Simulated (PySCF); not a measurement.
Spectrum to structure. Method used: TDDFT wB97X-D/def2-SVPD, vertical, gas phase, core orbitals frozen in the response in PySCF. Geometries: GFN2-xTB, one conformer each.

```json
{"state": "S1", "λ (nm)": "233.8", "f": "0.092"}
{"state": "S2", "λ (nm)": "233.6", "f": "0.0075"}
{"state": "S3", "λ (nm)": "212.2", "f": "0.0000"}
{"state": "S4", "λ (nm)": "199.8", "f": "0.091"}
{"state": "S5", "λ (nm)": "174.3", "f": "0.0003"}
{"state": "S6", "λ (nm)": "173.9", "f": "0.248"}
{"state": "S7", "λ (nm)": "173.7", "f": "0.0007"}
{"state": "S8", "λ (nm)": "169.3", "f": "0.480"}
```

Triplets computed (Tamm–Dancoff): 4.22, 4.35, 4.64 eV.

Orbital energies (eV): HOMO-3 -11.21, HOMO-2 -10.66, HOMO-1 -10.21, HOMO -9.42, LUMO 0.29, LUMO+1 0.83, LUMO+2 2.17.

Task: Which candidate is it?
A. `c1ccc(nn1)C#CC`
B. `c1ccn2ccnc2c1`
C. `Fc1cccnc1Cl`
D. `COC[C@@]1(C#N)O[C@H]1F`

Result: C. Its S1 lies at 5.30 eV; the nearest of the others has S1 at 4.45 eV. S1 is HOMO→LUMO (80%), HOMO-2→LUMO+1 (12%). Löwdin shares by element: HOMO carbon 46% or more, chlorine 22% (atoms not listed hold the other 32%); LUMO carbon 52% or more, nitrogen 22% (atoms not listed hold the other 26%). At the same level the other candidates give, for their lowest levels:
- `COC[C@@]1(C#N)O[C@H]1F`: 172 nm (f 0.018); 171 nm (f 0.008); 159 nm (f 0.018); 158 nm (f 0.002); 156 nm (f 0.017); T1 6.16 eV; HOMO -10.17, LUMO 1.37 eV
- `c1ccn2ccnc2c1`: 279 nm (f 0.074); 244 nm (f 0.012); 208 nm (f 0.000); 200 nm (f 0.634); 198 nm (f 0.004); T1 3.22 eV; HOMO -7.90, LUMO 0.60 eV
- `CC#Cc1cccnn1`: 346 nm (f 0.004); 325 nm (f 0.000); 238 nm (f 0.099); 234 nm (f 0.000); 230 nm (f 0.319); T1 2.84 eV; HOMO -8.52, LUMO 0.22 eV

Time and hardware: 4 timed runs behind this (TDDFT wB97X-D/def2-SVPD; inputs of 11 to 15 atoms) took 38 s to 2.2 min of wall time each, on one thread of Arm Neoverse V2 or Intel Xeon at 2.5 GHz (where recorded). Some hosts were shared with other jobs, which can slow a run.
